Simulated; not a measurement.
Relaxation path of C3H5 (charge +1) (drawn as [CH+]=CC). Method: PBE/def2-TZVP, restricted as run.

SMILES: [CH+]=CC
```xyz
8

C      0.3847     0.4394    -0.2780
C      1.4579     0.1482     0.4105
C     -0.9008    -0.2954    -0.0569
H      0.4280     1.2276    -1.0222
H      2.3261    -0.0878     0.9679
H     -0.7986    -1.0725     0.7319
H     -1.2106    -0.7847    -1.0036
H     -1.6867     0.4254     0.2503
```
Charge +1, spin multiplicity 1.

Energy above the end point at the optimiser's evaluations (trial steps that it rejected included):

(evaluation, kcal/mol): (1, 26.19); (3, 23.16); (6, 22.55); (8, 18.81); (10, 12.53); (12, 5.40); (15, 2.29); (17, 2.34); (19, 0.14); (21, 0.01); (24, 0.00); (26, 0.00)

Distances along the way (Å):

| evaluation | C1–H4 | C2–H4 |
|---|---|---|
| 1 | 1.08 | 2.07 |
| 6 | 1.12 | 1.94 |
| 11 | 1.57 | 1.18 |
| 16 | 1.97 | 1.11 |
| 21 | 2.07 | 1.11 |
| 26 | 2.06 | 1.10 |

Outcome: it rearranges (lost C1–H4; formed C2–H4); minimum (Cs). Another start of this set ends 4.78 kcal/mol lower at this level (C=C[CH2+]; C2v).
